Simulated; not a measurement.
The nuclear charge of the uranium ion U2+ is varied continuously with 90 electrons held in [Rn] 5f4. Calculated with a radial shooting solver on a logarithmic mesh with Libxc functionals: scalar-relativistic Kohn-Sham, PBE, spin-unpolarised, spherical densities, point nucleus. By the Hellmann-Feynman theorem dE/dZ = E(electron-nucleus)/Z, the electronic potential at the nucleus. The scalar-relativistic energy here is not variational (the density holds large components alone), so the two differ by a part that grows with Z.

Z     E (hartree)  E(electron-nucleus)/Z (hartree)  HOMO  e(HOMO) (eV)  <r> HOMO (bohr)
91.5  -27590.1498                         -762.926    5f        -7.724            1.708
91.6  -27667.5120                         -764.336    5f        -8.768            1.668
91.7  -27745.0201                         -765.748    5f        -9.858            1.631
91.8  -27822.6740                         -767.160    5f       -10.990            1.599
91.9  -27900.4739                         -768.573    5f       -12.162            1.569
92    -27978.4200                         -769.987    5f       -13.369            1.541
92.1  -28056.5123                         -771.402    5f       -14.611            1.516
92.2  -28134.7510                         -772.818    5f       -15.885            1.492
92.3  -28213.1363                         -774.236    5f       -17.189            1.470
92.4  -28291.6683                         -775.655    5f       -18.522            1.450
92.5  -28370.3472                         -777.076    5f       -19.883            1.430
92.6  -28449.1731                         -778.498    5f       -21.270            1.412
92.7  -28528.1462                         -779.922    5f       -22.683            1.395
92.8  -28607.2668                         -781.347    5f       -24.122            1.378
92.9  -28686.5349                         -782.774    5f       -25.584            1.362
93    -28765.9508                         -784.203    5f       -27.069            1.347

The central difference of E at Z = 92 is -780.192 hartree, to compare with the third column; the second derivative is -14.6 hartree.

Cost: 16 timed runs behind this needed 0.21 to 0.24 s of wall time each (median 0.21 s), on one thread (processor not recorded).
